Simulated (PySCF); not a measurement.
**How the electrostatic solvation energy scales with the dielectric constant**

System: CH$_{5}$AlCl$_{2}$S, singlet, at the geometry of the source list. Level: HF/6-31G (PySCF). Sums are taken with unrounded values, so a last digit can differ.

IEF-PCM at a fixed geometry gives E(solvent) - E(gas) = -13.71 kcal/mol in water (ε = 78.3553). Other solvents: methanol (ε = 32.613), dichloromethane (ε = 8.93).

**Question.** Estimate the other solvents by scaling with f(ε) = (ε - 1)/(2ε + 1) (Onsager, for a dipole).

**Answer.** f = 0.4905 for water; each estimate is -13.71 × f(ε)/0.4905.
| solvent | f(ε) | estimate (kcal/mol) | IEF-PCM run (kcal/mol) |
|---|---|---|---|
| methanol | 0.4774 | -13.34 | -13.30 |
| dichloromethane | 0.4205 | -11.75 | -11.56 |
The scaling leaves out higher multipoles, the cavity's shape and the solute's polarisation. Cavity and dispersion terms are in neither column.
